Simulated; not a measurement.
Results of a calculation; reference values are marked as such.
Ionisation ladder of gold, from Au44+ to Au65+. Each ion is in the ground configuration listed by NIST, and IE = E(next ion) - E(this ion). Code: a radial shooting solver on a logarithmic mesh with Libxc functionals. Model: Dirac Kohn-Sham, relativistic LDA (MacDonald-Vosko exchange, VWN5 correlation), spin-unpolarised, spherical densities, finite nucleus; open shells fill j = l - 1/2 first; Fermi nuclear charge, rms radius 5.4371 fm.

species,configuration,E (hartree),"IE, Delta-SCF (eV)",-e(HOMO) (eV),HOMO,<r> HOMO (bohr),"IE, NIST (eV)",kind,error (eV)
Au44+,[Ar] 3d10 4s2 4p5,-17698.7481,2322.7,2292.6,4p3/2,0.382,2320,theory,+2.7
Au45+,[Ar] 3d10 4s2 4p4,-17613.3891,2383.2,2352.9,4p3/2,0.380,2383,theory,+0.2
Au46+,[Ar] 3d10 4s2 4p3,-17525.8073,2443.9,2413.5,4p3/2,0.378,2443,theory,+0.9
Au47+,[Ar] 3d10 4s2 4p2,-17435.9953,2646.9,2614.6,4p1/2,0.356,2640,theory,+6.9
Au48+,[Ar] 3d10 4s2 4p1,-17338.7236,2711.5,2679.2,4p1/2,0.354,2708,theory,+3.5
Au49+,[Ar] 3d10 4s2,-17239.0781,2881.0,2849.4,4s1/2,0.357,2870,theory,+11.0
Au50+,[Ar] 3d10 4s1,-17133.2047,2942.9,2912.3,4s1/2,0.355,2941,semi-emp.,+1.9
Au51+,[Ar] 3d10,-17025.0557,4876.2,4806.5,3d5/2,0.164,4888,exp.,-11.8
Au52+,[Ar] 3d9,-16845.8604,5016.5,4946.1,3d5/2,0.163,5013,theory,+3.5
Au53+,[Ar] 3d8,-16661.5072,5158.3,5087.2,3d5/2,0.162,5156,theory,+2.3
Au54+,[Ar] 3d7,-16471.9420,5301.6,5229.7,3d5/2,0.161,5307,theory,-5.4
Au55+,[Ar] 3d6,-16277.1116,5446.3,5373.7,3d5/2,0.159,5452,theory,-5.7
Au56+,[Ar] 3d5,-16076.9632,5592.4,5519.1,3d5/2,0.158,5594,theory,-1.6
Au57+,[Ar] 3d4,-15871.4451,5845.1,5769.3,3d3/2,0.153,5846,theory,-0.9
Au58+,[Ar] 3d3,-15656.6403,5997.7,5921.2,3d3/2,0.152,5994,theory,+3.7
Au59+,[Ar] 3d2,-15436.2281,6151.7,6074.5,3d3/2,0.151,6156,theory,-4.3
Au60+,[Ar] 3d1,-15210.1569,6307.0,6229.2,3d3/2,0.150,6305,theory,+2.0
Au61+,[Ar],-14978.3775,6723.2,6656.3,3p3/2,0.174,6724,theory,-0.8
Au62+,[Ne] 3s2 3p5,-14731.3055,6857.4,6790.2,3p3/2,0.173,6854,theory,+3.4
Au63+,[Ne] 3s2 3p4,-14479.3021,6992.0,6924.6,3p3/2,0.172,6997,theory,-5.0
Au64+,[Ne] 3s2 3p3,-14222.3498,7127.0,7059.5,3p3/2,0.172,7130,theory,-3.0
Au65+,[Ne] 3s2 3p2,-13960.4371,7767.2,7694.2,3p1/2,0.159,7760,theory,+7.2

Reference values: NIST Atomic Spectra Database (exp. = measured, semi-emp. = semi-empirical, theory = theoretical value adopted there). The ionisation energy per charge of the ion left behind rises most, in proportion, at Au51+ ([Ar] 3d10), from 57.704 to 93.772 eV. Spin polarisation and multiplet splitting are left out, so open shells lie too high by an amount that depends on their filling.

Beside tabulated values, note that spin-unpolarised runs miss the spin-polarisation part of the exchange energy of open shells.

Time and hardware: 23 timed runs behind this needed 0.05 to 0.1 s of wall time each (median 0.07 s), on one thread (processor not recorded).
